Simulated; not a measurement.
## Nudged elastic band run: F₂GeH₆OSi

Input file:

```yaml
crystal:
  periodic: [false, false, false]
  atoms:
    - { symbol: Ge, position_ang: [0.418675, 0.039959, -0.009624] }
    - { symbol: H, position_ang: [0.601696, -0.647465, 1.352835] }
    - { symbol: H, position_ang: [1.683283, 0.462289, -0.792248] }
    - { symbol: F, position_ang: [-0.505665, 1.540065, 0.166329] }
    - { symbol: F, position_ang: [-0.487577, -0.972982, -1.118716] }
    - { symbol: O, position_ang: [-2.180386, -0.280724, 1.175229] }
    - { symbol: Si, position_ang: [-3.341677, -1.110206, 0.263962] }
    - { symbol: H, position_ang: [-2.938511, -2.553217, 0.279252] }
    - { symbol: H, position_ang: [-4.701581, -0.983769, 0.902104] }
    - { symbol: H, position_ang: [-3.436023, -0.597571, -1.146931] }
    - { symbol: H, position_ang: [-2.087732, 0.670821, 0.966508] }
basis:
  gaussian: { orbitals: def2-SVP }
hamiltonian:
  xc: pbe
  dispersion: d4
neb:
  order_check: false
  images: 7
  f_tol: 0.05
  max_iterations: 60
  final_atoms:
    - { symbol: Ge, position_ang: [-0.29253439, 0.01178963, -0.71906885] }
    - { symbol: H, position_ang: [-0.42034575, 0.30584283, 3.27326664] }
    - { symbol: H, position_ang: [1.07190462, 0.00935295, -0.02342273] }
    - { symbol: F, position_ang: [-0.70017766, 1.60076366, -1.30464101] }
    - { symbol: F, position_ang: [-0.31056409, -1.00324713, -2.13715855] }
    - { symbol: O, position_ang: [-1.57913649, -0.54122635, 0.34771311] }
    - { symbol: Si, position_ang: [-3.15336027, -1.09983951, 0.04483102] }
    - { symbol: H, position_ang: [-3.1195016, -2.55106844, -0.34028257] }
    - { symbol: H, position_ang: [-3.9152013, -0.92600301, 1.32402922] }
    - { symbol: H, position_ang: [-3.79266685, -0.30056824, -1.05575047] }
    - { symbol: H, position_ang: [-0.76391422, 0.06140361, 2.62918418] }
  initial_path:
    images:
      - { positions_ang: [[0.418675, 0.039959, -0.009624], [0.601696, -0.647465, 1.352835], [1.683283, 0.462289, -0.792248], [-0.505665, 1.540065, 0.166329], [-0.487577, -0.972982, -1.118716], [-2.180386, -0.280724, 1.175229], [-3.341677, -1.110206, 0.263962], [-2.938511, -2.553217, 0.279252], [-4.701581, -0.983769, 0.902104], [-3.436023, -0.597571, -1.146931], [-2.087732, 0.670821, 0.966508]] }
      - { positions_ang: [[0.30752209, 0.04638664, -0.0203029], [0.46610035, -0.48551871, 1.47578166], [1.61496646, 0.38174066, -0.75201969], [-0.60225073, 1.51087014, -0.00698949], [-0.56317599, -1.05844381, -0.9955013], [-2.12471713, -0.2187797, 1.05262756], [-3.30424449, -1.07434416, 0.20580611], [-2.86834119, -2.48035829, 0.1144325], [-4.58478988, -1.02962293, 0.93500851], [-3.51648492, -0.51914368, -1.14230738], [-1.80008257, 0.49441383, 1.17216443]] }
      - { positions_ang: [[0.19636919, 0.05281429, -0.0309818], [0.33050471, -0.32357242, 1.59872831], [1.54664992, 0.30119233, -0.71179139], [-0.69883646, 1.48167527, -0.18030799], [-0.63877498, -1.14390561, -0.8722866], [-2.06904827, -0.15683539, 0.93002611], [-3.26681199, -1.03848231, 0.14765021], [-2.79817138, -2.40749957, -0.050387], [-4.46799876, -1.07547687, 0.96791302], [-3.59694683, -0.44071637, -1.13768376], [-1.51243315, 0.31800666, 1.37782087]] }
      - { positions_ang: [[0.08521628, 0.05924193, -0.0416607], [0.19490906, -0.16162612, 1.72167497], [1.47833337, 0.22064399, -0.67156308], [-0.79542219, 1.45248041, -0.35362648], [-0.71437396, -1.22936742, -0.74907189], [-2.0133794, -0.09489109, 0.80742467], [-3.22937948, -1.00262047, 0.08949432], [-2.72800157, -2.33464086, -0.2152065], [-4.35120763, -1.1213308, 1.00081753], [-3.67740875, -0.36228905, -1.13306013], [-1.22478372, 0.14159949, 1.5834773]] }
      - { positions_ang: [[-0.02593663, 0.06566957, -0.0523396], [0.05931341, 0.00032017, 1.84462163], [1.41001683, 0.14009566, -0.63133477], [-0.89200792, 1.42328554, -0.52694497], [-0.78997295, -1.31482923, -0.62585719], [-1.95771054, -0.03294678, 0.68482323], [-3.19194698, -0.96675863, 0.03133842], [-2.65783176, -2.26178214, -0.380026], [-4.23441651, -1.16718474, 1.03372203], [-3.75787066, -0.28386173, -1.12843651], [-0.93713429, -0.03480768, 1.78913374]] }
      - { positions_ang: [[-0.09258607, 0.05219958, -0.21902191], [-0.06060138, 0.07670083, 2.20178288], [1.32548878, 0.10740998, -0.47935676], [-0.84405035, 1.46765507, -0.72136898], [-0.67012074, -1.2369337, -1.00368253], [-1.86306703, -0.16001668, 0.6005457], [-3.1823003, -1.00002885, 0.03471157], [-2.77324922, -2.33410372, -0.37009014], [-4.15461271, -1.10688931, 1.10629883], [-3.76656971, -0.28803836, -1.110265], [-0.89382927, -0.01075486, 1.99914635]] }
      - { positions_ang: [[-0.15923551, 0.0387296, -0.38570422], [-0.18051617, 0.1530815, 2.55894414], [1.24096073, 0.0747243, -0.32737875], [-0.79609279, 1.5120246, -0.91579299], [-0.55026852, -1.15903818, -1.38150787], [-1.76842351, -0.28708657, 0.51626817], [-3.17265363, -1.03329907, 0.03808472], [-2.88866668, -2.40642529, -0.36015429], [-4.0748089, -1.04659387, 1.17887563], [-3.77526876, -0.29221499, -1.09209349], [-0.85052426, 0.01329796, 2.20915896]] }
      - { positions_ang: [[-0.22588495, 0.02525961, -0.55238654], [-0.30043096, 0.22946217, 2.91610539], [1.15643267, 0.04203863, -0.17540074], [-0.74813522, 1.55639413, -1.110217], [-0.4304163, -1.08114265, -1.75933321], [-1.67378, -0.41415646, 0.43199064], [-3.16300695, -1.06656929, 0.04145787], [-3.00408414, -2.47874686, -0.35021843], [-3.9950051, -0.98629844, 1.25145242], [-3.78396781, -0.29639162, -1.07392198], [-0.80721924, 0.03735079, 2.41917157]] }
      - { positions_ang: [[-0.29253439, 0.01178963, -0.71906885], [-0.42034575, 0.30584283, 3.27326664], [1.07190462, 0.00935295, -0.02342273], [-0.70017766, 1.60076366, -1.30464101], [-0.31056409, -1.00324713, -2.13715855], [-1.57913649, -0.54122635, 0.34771311], [-3.15336027, -1.09983951, 0.04483102], [-3.1195016, -2.55106844, -0.34028257], [-3.9152013, -0.92600301, 1.32402922], [-3.79266685, -0.30056824, -1.05575047], [-0.76391422, 0.06140361, 2.62918418]] }
```

Run as:

```bash
$ dft run input.yaml --threads 4 --pin off --max-ram 5120MiB --backend cpu --events-out ev --progress --plain --runs-dir out
```

Output, in part (warnings, iteration lines, the closing report on the highest movable image, with atoms numbered from 0):

```
NEB end point (image 0): max|allowed force component| = 2.466e-2 eV/Å (the criterion of neb.relax_end_points is 1.000e-2)
NEB end point (image 8): max|allowed force component| = 9.986e-3 eV/Å (the criterion of neb.relax_end_points is 1.000e-2)
NEB iter   1: max|band force component| = 1.607e1 eV/Å  barrier→ = 3.8448 eV  barrier← = 3.9249 eV  Δτ_max = 0.2000 Å  (243 SCF iters)
NEB iter   2: max|band force component| = 2.182e0 eV/Å  barrier→ = 2.2288 eV  barrier← = 2.3089 eV  Δτ_max = 0.2000 Å  (226 SCF iters)
NEB iter   3: max|band force component| = 1.420e0 eV/Å  barrier→ = 1.7352 eV  barrier← = 1.8153 eV  Δτ_max = 0.1938 Å  (209 SCF iters)
NEB iter   4: max|band force component| = 8.234e-1 eV/Å  barrier→ = 1.5472 eV  barrier← = 1.6273 eV  Δτ_max = 0.1996 Å  (212 SCF iters)
NEB iter   5: max|band force component| = 1.646e0 eV/Å  barrier→ = 1.2797 eV  barrier← = 1.3598 eV  Δτ_max = 0.1015 Å  (210 SCF iters)
NEB iter   6: max|band force component| = 9.343e-1 eV/Å  barrier→ = 1.2400 eV  barrier← = 1.3201 eV  Δτ_max = 0.1020 Å  (202 SCF iters)
NEB iter   7: max|band force component| = 9.447e-1 eV/Å  barrier→ = 1.2447 eV  barrier← = 1.3248 eV  CI = image 4  Δτ_max = 0.1012 Å  (204 SCF iters)
NEB iter   8: max|band force component| = 6.821e-1 eV/Å  barrier→ = 1.4561 eV  barrier← = 1.5362 eV  CI = image 4  Δτ_max = 0.1027 Å  (206 SCF iters)
NEB iter   9: max|band force component| = 7.526e-1 eV/Å  barrier→ = 1.6128 eV  barrier← = 1.6929 eV  CI = image 4  Δτ_max = 0.1000 Å  (204 SCF iters)
NEB iter  10: max|band force component| = 6.803e-1 eV/Å  barrier→ = 1.5775 eV  barrier← = 1.6576 eV  CI = image 4  Δτ_max = 0.2000 Å  (203 SCF iters)
NEB iter  11: max|band force component| = 3.384e-1 eV/Å  barrier→ = 1.5623 eV  barrier← = 1.6424 eV  CI = image 4  Δτ_max = 0.2000 Å  (211 SCF iters)
NEB iter  12: max|band force component| = 4.474e-1 eV/Å  barrier→ = 1.5522 eV  barrier← = 1.6323 eV  CI = image 4  Δτ_max = 0.1004 Å  (209 SCF iters)
NEB iter  13: max|band force component| = 2.831e-1 eV/Å  barrier→ = 1.5393 eV  barrier← = 1.6194 eV  CI = image 4  Δτ_max = 0.1007 Å  (204 SCF iters)
NEB iter  14: max|band force component| = 2.687e-1 eV/Å  barrier→ = 1.5270 eV  barrier← = 1.6071 eV  CI = image 4  Δτ_max = 0.1010 Å  (203 SCF iters)
NEB iter  15: max|band force component| = 3.052e-1 eV/Å  barrier→ = 1.5125 eV  barrier← = 1.5925 eV  CI = image 4  Δτ_max = 0.1008 Å  (201 SCF iters)
NEB iter  16: max|band force component| = 2.717e-1 eV/Å  barrier→ = 1.4973 eV  barrier← = 1.5774 eV  CI = image 4  Δτ_max = 0.1007 Å  (200 SCF iters)
NEB iter  17: max|band force component| = 2.295e-1 eV/Å  barrier→ = 1.4817 eV  barrier← = 1.5618 eV  CI = image 4  Δτ_max = 0.0998 Å  (199 SCF iters)
NEB iter  18: max|band force component| = 1.747e-1 eV/Å  barrier→ = 1.4694 eV  barrier← = 1.5494 eV  CI = image 4  Δτ_max = 0.0994 Å  (198 SCF iters)
NEB iter  19: max|band force component| = 1.550e-1 eV/Å  barrier→ = 1.4591 eV  barrier← = 1.5392 eV  CI = image 4  Δτ_max = 0.0779 Å  (200 SCF iters)
NEB iter  20: max|band force component| = 1.684e-1 eV/Å  barrier→ = 1.4555 eV  barrier← = 1.5356 eV  CI = image 4  Δτ_max = 0.0390 Å  (202 SCF iters)
NEB iter  21: max|band force component| = 1.438e-1 eV/Å  barrier→ = 1.4520 eV  barrier← = 1.5321 eV  CI = image 4  Δτ_max = 0.0391 Å  (207 SCF iters)
NEB iter  22: max|band force component| = 9.639e-2 eV/Å  barrier→ = 1.4498 eV  barrier← = 1.5299 eV  CI = image 4  Δτ_max = 0.0389 Å  (203 SCF iters)
NEB iter  23: max|band force component| = 8.369e-2 eV/Å  barrier→ = 1.4476 eV  barrier← = 1.5277 eV  CI = image 4  Δτ_max = 0.0390 Å  (204 SCF iters)
NEB iter  24: max|band force component| = 8.060e-2 eV/Å  barrier→ = 1.4453 eV  barrier← = 1.5254 eV  CI = image 4  Δτ_max = 0.0389 Å  (206 SCF iters)
NEB iter  25: max|band force component| = 6.756e-2 eV/Å  barrier→ = 1.4431 eV  barrier← = 1.5232 eV  CI = image 4  Δτ_max = 0.0390 Å  (205 SCF iters)
NEB iter  26: max|band force component| = 7.574e-2 eV/Å  barrier→ = 1.4408 eV  barrier← = 1.5209 eV  CI = image 4  Δτ_max = 0.0390 Å  (206 SCF iters)
NEB iter  27: max|band force component| = 8.221e-2 eV/Å  barrier→ = 1.4383 eV  barrier← = 1.5184 eV  CI = image 4  Δτ_max = 0.0392 Å  (204 SCF iters)
NEB iter  28: max|band force component| = 7.342e-2 eV/Å  barrier→ = 1.4361 eV  barrier← = 1.5162 eV  CI = image 4  Δτ_max = 0.0782 Å  (205 SCF iters)
NEB iter  29: max|band force component| = 1.068e-1 eV/Å  barrier→ = 1.4350 eV  barrier← = 1.5151 eV  CI = image 4  Δτ_max = 0.0392 Å  (203 SCF iters)
NEB iter  30: max|band force component| = 1.016e-1 eV/Å  barrier→ = 1.4315 eV  barrier← = 1.5116 eV  CI = image 4  Δτ_max = 0.0392 Å  (206 SCF iters)
NEB iter  31: max|band force component| = 1.301e-1 eV/Å  barrier→ = 1.4305 eV  barrier← = 1.5106 eV  CI = image 4  Δτ_max = 0.0782 Å  (206 SCF iters)
NEB iter  32: max|band force component| = 1.320e-1 eV/Å  barrier→ = 1.4295 eV  barrier← = 1.5096 eV  CI = image 4  Δτ_max = 0.1518 Å  (206 SCF iters)
NEB iter  33: max|band force component| = 2.011e-1 eV/Å  barrier→ = 1.4284 eV  barrier← = 1.5085 eV  CI = image 4  Δτ_max = 0.0765 Å  (203 SCF iters)
NEB iter  34: max|band force component| = 1.793e-1 eV/Å  barrier→ = 1.4277 eV  barrier← = 1.5078 eV  CI = image 4  Δτ_max = 0.0769 Å  (204 SCF iters)
NEB iter  35: max|band force component| = 3.606e-1 eV/Å  barrier→ = 1.4278 eV  barrier← = 1.5078 eV  CI = image 4  Δτ_max = 0.0391 Å  (206 SCF iters)
NEB iter  36: max|band force component| = 1.330e-1 eV/Å  barrier→ = 1.4278 eV  barrier← = 1.5079 eV  CI = image 4  Δτ_max = 0.0390 Å  (206 SCF iters)
NEB iter  37: max|band force component| = 1.577e-1 eV/Å  barrier→ = 1.4286 eV  barrier← = 1.5087 eV  CI = image 4  Δτ_max = 0.0195 Å  (209 SCF iters)
NEB iter  38: max|band force component| = 1.261e-1 eV/Å  barrier→ = 1.4275 eV  barrier← = 1.5076 eV  CI = image 4  Δτ_max = 0.0195 Å  (204 SCF iters)
NEB iter  39: max|band force component| = 1.205e-1 eV/Å  barrier→ = 1.4274 eV  barrier← = 1.5074 eV  CI = image 4  Δτ_max = 0.0390 Å  (179 SCF iters)
NEB iter  40: max|band force component| = 1.093e-1 eV/Å  barrier→ = 1.4273 eV  barrier← = 1.5074 eV  CI = image 4  Δτ_max = 0.0781 Å  (186 SCF iters)
NEB iter  41: max|band force component| = 1.464e-1 eV/Å  barrier→ = 1.4273 eV  barrier← = 1.5074 eV  CI = image 4  Δτ_max = 0.0390 Å  (174 SCF iters)
NEB iter  42: max|band force component| = 1.229e-1 eV/Å  barrier→ = 1.4273 eV  barrier← = 1.5074 eV  CI = image 4  Δτ_max = 0.0389 Å  (176 SCF iters)
NEB iter  43: max|band force component| = 7.781e-2 eV/Å  barrier→ = 1.4273 eV  barrier← = 1.5073 eV  CI = image 4  Δτ_max = 0.0390 Å  (176 SCF iters)
NEB iter  44: max|band force component| = 6.633e-2 eV/Å  barrier→ = 1.4272 eV  barrier← = 1.5073 eV  CI = image 4  Δτ_max = 0.0389 Å  (176 SCF iters)
NEB iter  45: max|band force component| = 6.265e-2 eV/Å  barrier→ = 1.4273 eV  barrier← = 1.5073 eV  CI = image 4  Δτ_max = 0.0390 Å  (174 SCF iters)
NEB iter  46: max|band force component| = 5.700e-2 eV/Å  barrier→ = 1.4273 eV  barrier← = 1.5074 eV  CI = image 4  Δτ_max = 0.0390 Å  (168 SCF iters)
NEB iter  47: max|band force component| = 5.431e-2 eV/Å  barrier→ = 1.4272 eV  barrier← = 1.5073 eV  CI = image 4  Δτ_max = 0.0390 Å  (161 SCF iters)
NEB iter  48: max|band force component| = 4.203e-2 eV/Å  barrier→ = 1.4272 eV  barrier← = 1.5073 eV  CI = image 4  Δτ_max = 0.0000 Å  (354 SCF iters)
Total energy: -71939.82969115 eV, -2643.7399785817 hartree
Atom 0 at    -0.139207     0.115825    -0.070669 Å, force    -0.000009     0.000463     0.000544 eV/Å
Atom 1 at    -0.356941     0.834755     1.603461 Å, force     0.000150     0.000068     0.000113 eV/Å
Atom 2 at     1.235010    -0.538305     0.181849 Å, force    -0.000010    -0.000009    -0.000095 eV/Å
Atom 3 at    -0.150405     1.742120    -0.718555 Å, force    -0.000125    -0.000130    -0.000012 eV/Å
Atom 4 at    -0.708827    -0.696386    -1.546471 Å, force    -0.000210    -0.000426    -0.000539 eV/Å
Atom 5 at    -1.717405    -0.601125     0.834602 Å, force     0.000386     0.000097     0.000730 eV/Å
Atom 6 at    -3.173656    -1.243515     0.161704 Å, force    -0.000448     0.000040    -0.000674 eV/Å
Atom 7 at    -2.864578    -2.574282    -0.447262 Å, force    -0.000032     0.000068     0.000075 eV/Å
Atom 8 at    -4.110601    -1.391934     1.323421 Å, force     0.000015    -0.000133    -0.000001 eV/Å
Atom 9 at    -3.738454    -0.292155    -0.847208 Å, force     0.000098    -0.000051    -0.000059 eV/Å
Atom 10 at    -1.250435     0.212203     1.563828 Å, force     0.000186     0.000013    -0.000082 eV/Å
Dipole moment:    -0.187748    -0.307673     0.421544 e Å
```

The run converged. The profile has 2 maxima (images 2, 4) with wells between them (image 3): this band takes more than one step, which may be the mechanism or a detour left from its start path. Neighbouring images differ by up to 1.3 eV, so the band resolves the path poorly. A vibrational analysis at the climbing image gives one clearly imaginary mode, 1217i cm⁻¹: a first-order saddle point. The orbitals stay closed-shell, which can raise the energy where a bond breaks towards radicals; this wasn't checked here.

Final band (atoms are numbered from 1 in the order of the input):

```tsv
image	path coordinate (Å)	energy (eV)	Ge1–H2 (Å)	O6–H11 (Å)	Ge1–O6 (Å)
0	0.00	0.00	1.54	0.98	2.87
1	1.75	0.14	1.54	0.97	3.04
2	3.49	0.20	1.54	0.97	3.32
3	5.24	0.15	1.54	0.97	2.55
4	6.98	1.43	1.83	1.19	1.96
5	7.88	0.21	2.48	1.90	1.78
6	8.78	-0.07	3.23	2.53	1.76
7	9.68	-0.08	3.70	2.55	1.76
8	10.58	-0.08	4.01	2.50	1.76
```

Run time: 6.5 min on 4 threads of Arm Neoverse V2 (shared host), peak memory 0.19 GiB.
